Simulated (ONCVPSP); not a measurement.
**Md (Z = 101): ONCV pseudisation with BLYP, fully relativistic reference atom.**

Md, optimised norm-conserving Vanderbilt (ONCV), made with ONCVPSP 4.0.1 (BLYP, fully relativistic). Core [Xe] 4f14 5d10, reference 5f13 6s2 6p6 7s2. Waves: 6s+7s: rc 1.90 bohr, ncon 5, nbas 9, qcut 7.3 1/bohr, 2 projectors; 6p: rc 1.85 bohr, ncon 5, nbas 10, qcut 6 1/bohr, 2 projectors, debl 3.6 Ha; d scattering state at 0.24 Ha: rc 2.05 bohr, ncon 5, nbas 9, qcut 5.5 1/bohr, 2 projectors, debl 0.3 Ha; 5f: rc 1.40 bohr, ncon 3, nbas 7, qcut 11.7 1/bohr, 2 projectors, debl 3.5 Ha. Local part: polynomial inside 1.40 bohr (lpopt 4, dvloc0 0 Ha). Core correction: none.

Open shells are filled in proportion to 2j + 1.

All-electron outer shells of the reference configuration (BLYP, scalar-relativistic, ld1.x):

| shell | level (eV) | outermost node (bohr) | outermost maximum (bohr) |
| --- | --- | --- | --- |
| 6s | -61.81 | 0.65 | 1.12 |
| 6p | -25.05 | 0.75 | 1.38 |
| 5f | -5.14 | 0.36 | 0.81 |
| 7s | -4.02 | 1.47 | 3.11 |

(1) Does this generation succeed?

Answers

(1) No. ONCVPSP 4.0.1 stopped with "ERROR pspot: first pseudo wave function has node, program will stop": the optimised pseudo-wave of the first projector has a node, so the radial equation cannot be inverted for a potential. It happened in the s channel.

Time and hardware: the ONCVPSP run behind this lasted 0.41 s of wall time on one thread (processor not recorded).
